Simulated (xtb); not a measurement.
CaCl, doublet, from a rough starting geometry (GFN-xTB shapes and energies of metal compounds can be far from the true ones) (the spin is typed, not shown lowest).

Here is a job for xtb.
```
$ xtb mol.xyz --gfn 2 --uhf 1 --opt vtight --json

# file mol.xyz
2

Ca    -0.64061239    -0.68862126    -0.62974680
Cl     0.70668293     0.70674109     0.64022451
```

**Question.** Estimate the dipole moment that xtb with GFN2-xTB returns for this input.

**Answer.** 4.71 D

**Question.** What total energy at the end of the optimisation does GFN2-xTB give?

**Answer.** -5.0381 Eh
